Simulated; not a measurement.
Reactions of C4H7F, SMILES `C=CCCF`.

Calculated with an electronic-structure code (gas phase, PBE0-D4/def2-TZVP geometries, no zero-point term in ΔE). CBS: MP2 limit from def2 TZ/QZ plus the TZ coupled-cluster correction, frozen cores. This one scheme is used for every species, atoms too. DFT in def2-TZVPP. B3LYP here is the variant with VWN-RPA as its local correlation; programs differ in this. Open shells (•) are unrestricted, without spin–orbit coupling. Spin–orbit coupling would lower the free atoms: a little for C, F. Each species was taken in one conformer, which may not be the lowest.

```tsv
reaction	PBE-D4 (kJ/mol)	ωB97X-V (kJ/mol)	HF/CBS(def2) (kJ/mol)	B3LYP-D4 (kJ/mol)	CCSD(T)/CBS(def2) (kJ/mol)
`C=CCCF` + H₂O → `C=CCCO` + H–F	7	9	21	11	4
`C=CCCF` + `NBO` → `NBOCCF` + `C=C`	54	50	44	49	56
`C=CCCF` + `FC(F)(F)S` → `C=CCSC(F)(F)F` + `CF`	7	12	21	8	10
`C=CCCF` + `CCCCCCC` → `C=CCCCCCCCC` + `CF`	28	29	52	28	27
`C=CCCF` + `BO` → `BOCF` + `C=CC`	22	22	14	20	27
`C=CCCF` + `OB[SiH3]` → `FCOB[SiH3]` + `C=CC`	24	24	22	23	29
`C=CCCF` → `FC1CCC1`	-7	-13	18	12	2
`C=CCCF` → `CC(C)=CF`	-29	-21	-9	-22	-18
`C=CCCF` + `C=CCO` → `C=CCOC=C` + `CCF`	4	7	11	5	14
`C=CCCF` → 4 C• + F• + 7 H•	4982	4865	3637	4868	4861
```

Largest T1 diagnostic: 0.014, for `OB[SiH3]`.

Wall times of runs on species here: PBE0-D4/def2-TZVP vibrational analysis (16 runs), 0.8 s to 2.7 min each. They ran on 2 to 4 threads of various AMD EPYC, Arm Neoverse and Intel Xeon processors (where recorded). Some shared hosts; development build.
